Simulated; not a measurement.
Results of a calculation; reference values are marked as such.
The thorium ion Th4+, 86 electrons, occupied as [Rn] (the NIST ground configuration).

Level of theory: non-relativistic Kohn-Sham, exchange-only PBE, spin-polarised, spherical densities, point nucleus; relativity is left out, which matters for an element this heavy (a radial shooting solver on a logarithmic mesh with Libxc functionals).

Energy parts (eV):
total: -662753.43
kinetic: 662753.43
electron-nucleus: -1569404.84
Hartree: 255139.08
exchange: -11241.11

Orbitals (lengths in bohr, moments of r in powers of bohr):
[
 {"orbital": "1s", "occ.": "2", "eigenvalue (eV)": "-95996.81", "<1/r>": "89.44", "<r^2>": "0.0003772"},
 {"orbital": "2s", "occ.": "2", "eigenvalue (eV)": "-16593.85", "<1/r>": "21.18", "<r^2>": "0.005804"},
 {"orbital": "2p", "occ.": "6", "eigenvalue (eV)": "-16041.86", "<1/r>": "21.23", "<r^2>": "0.004264"},
 {"orbital": "3s", "occ.": "2", "eigenvalue (eV)": "-4171.466", "<1/r>": "8.321", "<r^2>": "0.03511"},
 {"orbital": "3p", "occ.": "6", "eigenvalue (eV)": "-3903.023", "<1/r>": "8.285", "<r^2>": "0.03207"},
 {"orbital": "3d", "occ.": "10", "eigenvalue (eV)": "-3401.630", "<1/r>": "8.233", "<r^2>": "0.02432"},
 {"orbital": "4s", "occ.": "2", "eigenvalue (eV)": "-1061.460", "<1/r>": "3.747", "<r^2>": "0.1594"},
 {"orbital": "4p", "occ.": "6", "eigenvalue (eV)": "-938.7929", "<1/r>": "3.669", "<r^2>": "0.1605"},
 {"orbital": "4d", "occ.": "10", "eigenvalue (eV)": "-710.5250", "<1/r>": "3.514", "<r^2>": "0.1606"},
 {"orbital": "4f", "occ.": "14", "eigenvalue (eV)": "-395.5541", "<1/r>": "3.265", "<r^2>": "0.1548"},
 {"orbital": "5s", "occ.": "2", "eigenvalue (eV)": "-256.8921", "<1/r>": "1.720", "<r^2>": "0.6871"},
 {"orbital": "5p", "occ.": "6", "eigenvalue (eV)": "-210.3800", "<1/r>": "1.630", "<r^2>": "0.7545"},
 {"orbital": "5d", "occ.": "10", "eigenvalue (eV)": "-129.7321", "<1/r>": "1.429", "<r^2>": "0.9583"},
 {"orbital": "6s", "occ.": "2", "eigenvalue (eV)": "-66.3439", "<1/r>": "0.7607", "<r^2>": "3.202"},
 {"orbital": "6p", "occ.": "6", "eigenvalue (eV)": "-52.6479", "<1/r>": "0.6856", "<r^2>": "3.904"}
]

The highest occupied level is 6p at -52.648 eV. The electron density at the nucleus is 5.258e+05 e/bohr^3. Summed over all electrons, <r^2> = 50.91 bohr^2, which gives a Langevin (diamagnetic) susceptibility term of -40.3 x 10^-6 cm^3/mol.

Timing: the run behind this took 0.42 s of wall time on one thread (processor not recorded).
